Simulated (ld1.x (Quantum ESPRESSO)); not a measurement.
Scattering properties, TM potential for radium (Ra)

```json
{
  "Element": "radium (Ra)",
  "Generator": "ld1.x (Quantum ESPRESSO) 7.5",
  "Type": "norm-conserving Troullier–Martins (Kleinman–Bylander form)",
  "Functional": "PBE",
  "Relativity": "scalar-relativistic",
  "Frozen core": "[Xe] 4f14 5d10",
  "Valence charge": "10",
  "Reference configuration": "6s2 6p6 6d0 7s1 7p0 (charge +1)",
  "Partial waves": "6s (bound): rc 2.30 bohr; 6p (bound): rc 3.30 bohr; 6d (bound, empty): rc 4.20 bohr",
  "Local potential": "all-electron potential smoothed inside 2.40 bohr (lloc = -1)",
  "Core correction": "none"
}
```

Occupied shells without a wave of their own: 7s. They enter only through the test configuration that unscreens the potential.

The phase is arctan(r·u′/u) with u = r·R(r), unwrapped; energies in Ry, scanned from -5 to 5 Ry. A pole is an energy at which the radial function vanishes at the test radius. The pseudo phase is shifted by a multiple of π to meet the all-electron one at the reference energy, and phase errors are pseudo minus all-electron; the curves can meet again beyond the range given. Levels narrower than the energy grid can be missing from the lists of poles.

Task: For each channel, where are the poles, and over which energies does the pseudopotential scatter like the atom?

Result:

| channel | radius (bohr) | reference energy (Ry) | poles, all-electron | poles, pseudo | unbroken range about the reference energy with phases within 0.05 rad | phase error 1 Ry above the reference energy (rad) |
| --- | --- | --- | --- | --- | --- | --- |
| s | 4.56 | -2.99 | 0.04, 3.14 | -0.01, 2.06, 3.93 | below -0.7 | -0.000 |
| p | 4.56 | -1.63 | -1.61, 0.81, 4.18 | -1.61, 0.64, 2.80 | below -0.4 | -0.011 |
| d | 4.56 | -0.45 | -0.20, 2.12 | -0.20, 1.90, 4.43 | below 0.5 | -0.051 |

Phases in the d channel:

```tsv
E (Ry)	all-electron	pseudo
-5.00	1.468	1.468
-4.48	1.462	1.462
-3.96	1.454	1.454
-3.44	1.444	1.444
-2.92	1.431	1.431
-2.40	1.413	1.413
-1.88	1.385	1.385
-1.36	1.334	1.333
-0.84	1.161	1.161
-0.32	-1.423	-1.423
0.20	-1.797	-1.803
0.72	-2.713	-2.916
1.24	-4.463	-4.511
1.76	-4.653	-4.685
2.28	-4.735	-4.783
2.80	-4.809	-4.986
3.32	-4.959	-7.444
3.84	-6.554	-7.769
4.36	-7.655	-7.846
4.88	-7.774	-7.902
```

Run time: the calculation behind this took 3.7 s of wall time on one thread (processor not recorded).
